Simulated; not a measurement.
`C[CH]([SiH3])[SnH3]` and `C[CH]([SiH3])[GeH3]` differ in one atom or group.

PBE0-D4/def2-TZVP geometries, multiplicity 1.

Elements past krypton have def2 core potentials. Scalar relativity is left out up to krypton.

| property | `C[CH]([SiH3])[SnH3]` |
| --- | --- |
| LUMO energy (PBE/def2-TZVPP) / eV | -0.74 |
| size of the dipole moment (B3LYP/def2-TZVPP) / D | 0.95 |
| HOMO energy (B3LYP/def2-TZVPP) / eV | -7.57 |
| HOMO–LUMO gap (PBE/def2-TZVPP) / eV | 5.91 |
| HOMO energy (PBE/def2-TZVPP) / eV | -6.65 |
| size of the dipole moment (ωB97M-V/def2-TZVPP) / D | 0.92 |

**Question.** What does the change do to each property? (Best estimate.)

**Answer.** The calculation gave: 
```json
{"property": "LUMO energy (PBE/def2-TZVPP) / eV", "`C[CH]([SiH3])[GeH3]`": "-0.44", "shift": "0.30"}
{"property": "size of the dipole moment (B3LYP/def2-TZVPP) / D", "`C[CH]([SiH3])[GeH3]`": "0.91", "shift": "-0.04"}
{"property": "HOMO energy (B3LYP/def2-TZVPP) / eV", "`C[CH]([SiH3])[GeH3]`": "-7.93", "shift": "-0.36"}
{"property": "HOMO–LUMO gap (PBE/def2-TZVPP) / eV", "`C[CH]([SiH3])[GeH3]`": "6.51", "shift": "0.60"}
{"property": "HOMO energy (PBE/def2-TZVPP) / eV", "`C[CH]([SiH3])[GeH3]`": "-6.95", "shift": "-0.30"}
{"property": "size of the dipole moment (ωB97M-V/def2-TZVPP) / D", "`C[CH]([SiH3])[GeH3]`": "0.89", "shift": "-0.03"}
```

With PBE0 the HOMO falls by 0.36 eV and the LUMO rises by 0.33 eV, so the gap widens by about 0.69 eV. PBE moves the HOMO by -0.30 eV and ωB97M-V by -0.41 eV. Dipoles are sizes alone; their direction can turn.

B3LYP here is the variant with VWN-RPA as its local correlation; programs differ in this.

Positive LUMOs are unbound, so they and the gaps depend on the basis.

Wall-clock times of runs on species here (14 atoms): PBE0-D4/def2-TZVPP single point (2 runs), 3 to 4.9 s each; wB97M-V/def2-TZVPP single point (2 runs), 3.4 to 12 s each; PBE0-D4/def2-TZVP relaxation (2 runs), 27 to 33 s each. They ran on one NVIDIA H100 GPU, with 2 threads of AMD EPYC 7R13. The hosts and some GPUs were shared with other jobs. The program was a development build.
